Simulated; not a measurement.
Results of a calculation; reference values are marked as such.
Species: neutral rubidium. Configuration: [Ar] 3d10 4p6 5s1 5p2 (not the ground configuration).

Level of theory: Dirac Kohn-Sham, PBE, spin-unpolarised, spherical densities, point nucleus; open shells fill j = l - 1/2 first (a radial shooting solver on a logarithmic mesh with Libxc functionals).

Energy parts (eV):
total: -81055.441
kinetic: 83362.831
electron-nucleus: -195160.875
Hartree: 33466.608
exchange-correlation: -2724.005

Orbitals (lengths in bohr, moments of r in powers of bohr; r(max) is where P^2 peaks; r(90%) holds 90 % of the orbital's charge):
orbital  occ.  eigenvalue (eV)   r(max)  r(90%)     <r^2>
1s1/2       2        -15046.44  0.02628  0.0721  0.002187
2s1/2       2        -2025.176   0.1496   0.275   0.03723
2p1/2       2        -1838.459   0.1173   0.249   0.02846
2p3/2       4        -1777.669   0.1207   0.255   0.02987
3s1/2       2        -315.5785   0.4510   0.757    0.2989
3p1/2       2        -248.6688   0.4405   0.778    0.3054
3p3/2       4        -239.5220   0.4494   0.793    0.3177
3d3/2       4        -122.4559   0.3914   0.848    0.3321
3d5/2       6        -120.8986   0.3941   0.853    0.3367
4s1/2       0         -45.2683    1.234    2.03     2.189
4p1/2       2         -28.6950    1.352    2.31     2.787
4p3/2       4         -27.6162    1.377    2.36     2.890
4d3/2       0          -5.4586    1.876    4.00     7.504
4d5/2       0          -5.3754    1.887    4.03     7.614
5s1/2       1          -5.5926    3.407    5.64     16.92
5p1/2       2          -2.7125    4.192    7.17     26.89
5p3/2       0          -2.6111    4.261    7.29     27.79

The highest occupied level is 5p1/2 at -2.713 eV. The configuration is held as typed, so some empty levels lie below it. Summed over all electrons, <r^2> = 93.91 bohr^2, which gives a Langevin (diamagnetic) susceptibility term of -74.4 x 10^-6 cm^3/mol.

Timing: the run behind this took 0.14 s on one thread (processor not recorded).
